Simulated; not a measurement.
Two isomers of CH8FNSi2: A = `N[SiH2]C(F)[SiH3]`, B = `F[SiH2]NC[SiH3]`.

Calculated with an electronic-structure code (gas phase, PBE0-D4/def2-TZVP geometries, no zero-point term in ΔE). CCSD(T)/CBS adds triple-zeta CCSD(T) − MP2 to the extrapolated MP2 energy (def2 sets, frozen cores). Functionals use def2-TZVPP. B3LYP here is the variant with VWN-RPA as its local correlation; programs differ in this. One conformer a species, not always the lowest.

A:

Z-matrix (Å, degrees):
```
Si
C 1 1.898
N 1 1.712 2 116.0
H 1 1.488 2 105.8 3 120.5
H 1 1.485 2 107.0 3 -120.3
Si 2 1.891 1 115.4 3 -56.7
F 2 1.412 1 108.6 3 65.5
H 2 1.100 1 108.1 3 -178.2
H 3 1.007 1 121.2 2 72.8
H 3 1.007 1 120.1 2 -74.5
H 6 1.488 2 108.0 1 -61.8
H 6 1.486 2 110.3 1 57.3
H 6 1.485 2 110.7 1 178.2
```

B:

```xyz
13

F    -2.372    0.672    1.203
Si   -1.499    1.077   -0.081
N     0.171    1.167    0.198
C     1.107    0.074    0.404
Si    0.670   -1.587   -0.386
H    -1.768    0.023   -1.083
H    -1.948    2.428   -0.484
H     0.529    2.055    0.518
H     1.278   -0.126    1.472
H     2.086    0.341   -0.014
H     0.537   -1.472   -1.861
H     1.796   -2.502   -0.062
H    -0.586   -2.149    0.176
```

Q: Which isomer does CCSD(T)/CBS put lower? Give the gap. (Estimate.)

A: Computed: B, by 180.7 kJ/mol.

Q: Give E(B) − E(A) in kJ/mol with B3LYP-D4, HF/def2-TZVPP, B2PLYP, MP2/def2-TZVPP, B3LYP, PBE-D4, r2SCAN-D4. (Estimate.)

A: The calculation gave: B3LYP-D4 -172.9, HF/def2-TZVPP -184.3, B2PLYP -178.3, MP2/def2-TZVPP -188.6, B3LYP -171.8, PBE-D4 -162.8, r2SCAN-D4 -171.5. None reverses the order clearly.

Largest T1 diagnostic: 0.012.

From PBE to PBE0 (25 % exact exchange), in def2-TZVPP and without D4, E(B) − E(A) moves by −7.9 kJ/mol.

Wall times of runs on species here (13 atoms): PBE-D4/def2-TZVPP single point (2 runs), 1.6 to 3.2 s each; PBE0-D4/def2-TZVPP single point (2 runs), 2.2 to 4.1 s each; r2SCAN-D4/def2-TZVPP single point (2 runs), 3 to 6.5 s each; B3LYP-D4/def2-TZVPP single point (2 runs), 3.4 to 6.5 s each; PBE0-D4/def2-TZVP relaxation (2 runs), 19 to 75 s each; CCSD(T)/def2-TZVPP single point (2 runs), 86 s to 4.6 min each. They ran on 4 threads of Arm Neoverse V1 or Intel Xeon 6975P-C. The hosts were shared with other jobs. The program was a development build.
